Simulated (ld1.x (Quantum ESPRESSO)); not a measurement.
## Transferability test, TM potential for astatine (At)

ld1.x (Quantum ESPRESSO) 7.5 input, shortened:

```
&input
   title='At', zed=85., rel=1, dft='PZ', iswitch=3,
   config='[Xe] 4f14 5d10 6s2 6p4.5'
 /
 &inputp
   pseudotype=2, tm=.true., lloc=2,
   nlcc=.false.
 /
3
6S  1  0   2.00   0.00  1.50  1.50  0.0
6P  2  1   4.50   0.00  2.30  2.30  0.0
5D  3  2  10.00   0.00  1.30  1.30  0.0
 &test
   configts(1)='5d10 6s2 6p4.5'
 /
```

Energies are relative to the spin-unpolarised reference configuration 5d10 6s2 6p4.5; without spin polarisation the order of configurations can differ from experiment. Spin-polarised rows fill each open shell by Hund’s rule, majority spin first. Not all tests gave a result: 2 of 9 tests not solved or not reliable. Left out of the table: 5d9 6s2 6p5 (solver errors, printed error -242 eV); 5d9 6s2 6p6 (solver errors, printed error +1.0 eV).

Give the all-electron excitation energy and the error of the potential for: 5d10 6s2 6p5; 5d10 6s2 6p4; 5d10 6s2 6p3; 5d10 6s2 6p5.3; 5d10 6s1 6p6; 5d10 6s2 6p4.5 (spin-polarised); 5d10 6s2 6p5 (spin-polarised).

```json
{"valence configuration": "5d10 6s2 6p5", "charge": "0", "ΔE all-electron (eV)": "-4.365", "error AE − PS (meV)": "+1.5"}
{"valence configuration": "5d10 6s2 6p4", "charge": "+1", "ΔE all-electron (eV)": "6.327", "error AE − PS (meV)": "-3.9"}
{"valence configuration": "5d10 6s2 6p3", "charge": "+2", "ΔE all-electron (eV)": "25.289", "error AE − PS (meV)": "-17"}
{"valence configuration": "5d10 6s2 6p5.3", "charge": "-0.3", "ΔE all-electron (eV)": "-6.096", "error AE − PS (meV)": "+1.6"}
{"valence configuration": "5d10 6s1 6p6", "charge": "0", "ΔE all-electron (eV)": "8.617", "error AE − PS (meV)": "-8.3"}
{"valence configuration": "5d10 6s2 6p4.5 (spin-polarised)", "charge": "+0.5", "ΔE all-electron (eV)": "-0.267", "error AE − PS (meV)": "+6.8"}
{"valence configuration": "5d10 6s2 6p5 (spin-polarised)", "charge": "0", "ΔE all-electron (eV)": "-4.475", "error AE − PS (meV)": "+4.1"}
```

Note: ghost states, extra bound levels that the all-electron valence spectrum of the same l lacks: s at -106.1 eV, p at -36.4 eV. A true bound ghost makes a file unfit for plane-wave use.

Timing: the run behind this took 3.9 s (wall time) on one thread (processor not recorded).
